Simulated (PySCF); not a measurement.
Structure problem from calculated spectra and properties.

Formula: C3H7FO2Si2.

* Rotational structure: rotational constants A, B, C: 1.965, 1.412, 1.002 GHz [GFN2-xTB]
* UV, strongest line: among the 8 lowest singlet transitions: S3 at 7.21 eV (172 nm, f = 0.402) [TDDFT wB97X-D/def2-SVPD]
* 13C NMR: chemical shifts (computed TMS as zero) by class: 145.8 (1 C), 115.9 (1 C), 73.0 (1 C) ppm [GIAO PBE0/pcSseg-1]
* UV, first state: lowest singlet excitation: 6.33 eV (196 nm, f = 0.015) [TDDFT wB97X-D/def2-SVPD]
* 1H NMR: chemical shifts (computed TMS as zero) by class: 6.17 (1 H), 5.85 (1 H), 5.51 (1 H), 5.17 (1 H), 4.84 (1 H), 4.79 (1 H), 4.54 (1 H) ppm [GIAO PBE0/pcSseg-1]
* Triplet: lowest triplet excitation (Tamm–Dancoff): 4.54 eV [TDA wB97X-D/def2-SVPD]

Electronic properties: PySCF, gas phase, density fitting. Levels stand in brackets. The structure is a single GFN2-xTB conformer in the gas phase; no vibrational or solvent corrections. Each NMR value is the plain mean over a class of atoms that symmetry, rotation or inversion makes alike.

Question: Propose a structure and show how it fits.

Answer: Numbering: `[CH2:1]=[CH:2][C@@H:3]1[O:4][Si@H:5]([F:6])[O:7][SiH2:8]1`. Its formula, C3H7FO2Si2, gives 2 degrees of unsaturation: 1 ring and 1 π bond in the structure found. 3 carbons fall into 3 classes; from least to most shielded: alkene CH carbon [C2] (145.8 ppm), terminal =CH2 carbon [C1] (115.9 ppm), ring sp3 carbon bound to oxygen [C3] (73.0 ppm). Hydrogen classes from least to most shielded: 1 H on an alkene CH carbon, C2 (6.17 ppm), 1 H on a terminal =CH2 carbon, C1 (5.85 ppm), 1 H on a terminal =CH2 carbon, C1 (5.51 ppm), 1 H on an oxygen-bound silicon, Si8 (5.17 ppm), 1 H on an sp3 carbon bound to oxygen, C3 (4.84 ppm), 1 H on an oxygen-bound silicon, Si8 (4.79 ppm), 1 H on a fluorine-bound silicon, Si5 (4.54 ppm). The optimised geometry has point group C1 and is an asymmetric top. Structure: `C=C[C@@H]1O[Si@H](F)O[SiH2]1`. Computed isomers that give other values at the same levels: `C=C[Si@](O)(C=O)[SiH2]F` (13C chemical shifts (computed TMS as zero) by class: 248.7 (1 C), 145.1 (1 C), 139.1 (1 C) ppm); `CO[Si@@H]1C=C(F)[SiH2]O1` (13C chemical shifts (computed TMS as zero) by class: 192.2 (1 C), 125.1 (1 C), 52.8 (1 C) ppm); `FC1=C[C@@H](O[SiH3])O[SiH2]1` (13C chemical shifts (computed TMS as zero) by class: 178.6 (1 C), 133.0 (1 C), 101.1 (1 C) ppm). The assignments are read from this structure; whether some other isomer fits the data as well wasn't checked. The mirror image fits equally.

Wall times with 15 atoms in the input: PBE0/pcSseg-1 NMR shielding (4 runs), 31 to 47 s each; TDDFT wB97X-D/def2-SVPD, 63 s. They ran on one thread of Arm Neoverse N1 or Arm Neoverse V1. This isn't a like-for-like benchmark. The hosts were shared with other jobs.
